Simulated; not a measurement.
A set of 12 reactions (ligand exchange), with CCSD(T)/CBS values in kJ/mol:

| reaction | ΔE |
| --- | --- |
| `F[SiH](F)F` + `BN` → `BN[SiH](F)F` + H–F | 91.9 |
| `C[SiH](O)[SiH3]` + `N[SiH3]` → `O[SiH]([SiH3])N[SiH3]` + CH₄ | -79.5 |
| `[SiH3][SiH2][O][SnH3]` + `CSS` → `CSS[SiH2][SiH3]` + `[OH][SnH3]` | 39.3 |
| `C/N=C/N[SiH3]` + `O[CH2][ZnH]` → `[SiH3]O[CH2][ZnH]` + `C/N=C\N` | -32.9 |
| `[CH3][Zn][SiH2]Cl` + `O[SiH](Cl)Cl` → `Cl[SiH2]O[SiH](Cl)Cl` + `[CH3][ZnH]` | -93.9 |
| `[CH3][Al]([Cl])[O][SiH3]` + H₂S → `[CH3][Al]([SH])[Cl]` + `O[SiH3]` | 46.8 |
| `CB(N)[SiH2][SiH3]` + `BN` → `BNB(C)N` + `[SiH3][SiH3]` | -83.2 |
| `FCO[SiH2]F` + `O[SiH](O)O` → `O[SiH](O)O[SiH2]F` + `OCF` | -25.3 |
| `C=CBB(C)F` + HBr → `C=CBBr` + `CBF` | -123.1 |
| `CO[SiH2]S[SiH2]OC` + `N[SiH2]F` → `CO[SiH2]N[SiH2]F` + `CO[SiH2]S` | 2.6 |
| `F[Si](F)(Cl)S[SiH2]Cl` + `O[SiH2]S` → `O[SiH2]S[SiH2]Cl` + `F[Si](F)(S)Cl` | -4.9 |
| `[CH3][AlH][BH]N` + `O[SiH2]O` → `[CH3][AlH][O][SiH2]O` + `BN` | -204.5 |

Computed with an electronic-structure code on PBE0-D4/def2-TZVP structures; ΔE is electronic, products minus reactants. CCSD(T)/CBS adds triple-zeta CCSD(T) − MP2 to the extrapolated MP2 energy (def2 sets, frozen cores). This one scheme is used for every species. Double bonds are as drawn, so ΔE can hold a change between cis and trans. Functionals use def2-TZVPP. B3LYP here is the variant with VWN-RPA as its local correlation; programs differ in this. def2 core potentials past Kr. For Br, Sn outer-core shells are correlated without core-valence functions, which leaves a few kJ/mol of doubt a bond. Scalar relativity is left out up to krypton. One conformer a species, not always the lowest.

(1) Give the mean, mean absolute and largest difference (level minus CCSD(T)/CBS, kJ/mol) for: PBE0-D4, B3LYP-D4, ωB97X-V, B2PLYP, r2SCAN, HF/def2-TZVPP, MP2/def2-TZVPP, CCSD/def2-TZVPP, CCSD(T)/def2-TZVPP, MP2/def2-QZVPP, SCS-MP2/def2-QZVPP, HF/CBS(def2), MP2/CBS(def2), CCSD/CBS(def2). (Best estimate.)

The largest T1 diagnostic in the set is 0.014, for `O[CH2][ZnH]` (customary mark 0.02).

CCSD(T)/CBS is a level of theory with its own doubt, and the functionals carry their triple-zeta basis error, so these figures describe this set and don't rank the functionals.

## Answers

(1) The calculation gave: 
```tsv
level	mean	mean absolute	largest
PBE0-D4	3.0	6.4	13.0
B3LYP-D4	0.9	2.7	-4.7
ωB97X-V	1.6	1.9	5.6
B2PLYP	0.3	3.6	9.4
r2SCAN	1.4	2.5	10.0
HF/def2-TZVPP	-2.8	12.9	29.4
MP2/def2-TZVPP	-2.6	3.3	-9.4
CCSD/def2-TZVPP	0.1	3.6	9.0
CCSD(T)/def2-TZVPP	0.1	1.5	-4.2
MP2/def2-QZVPP	-2.7	3.4	-9.7
SCS-MP2/def2-QZVPP	-2.1	4.3	-10.4
HF/CBS(def2)	-3.1	14.3	32.1
MP2/CBS(def2)	-2.7	3.6	-10.3
CCSD/CBS(def2)	-0.1	2.2	5.4
```

Wall-clock times of runs on species here (2 to 17 atoms): PBE0-D4/def2-TZVPP single point (46 runs), 0.15 to 8.5 s each on 2 to 4 threads, plus one NVIDIA H100 GPU for 5 of the runs; wB97X-V/def2-TZVPP single point (46 runs), 0.4 to 18 s each on 2 to 4 threads, plus one NVIDIA H100 GPU for 5 of the runs; PBE0-D4/def2-TZVP relaxation (46 runs), 0.6 s to 2.9 min each on 2 to 4 threads, plus one NVIDIA H100 GPU for 7 of the runs; PBE0-D4/def2-TZVP vibrational analysis (34 runs), 1.2 s to 4.4 min each on 2 to 4 threads, plus one NVIDIA H100 GPU for one of the runs. They ran on various AMD EPYC, Arm Neoverse and Intel Xeon processors (where recorded). Some hosts and some GPUs were shared, and the program was a development build.
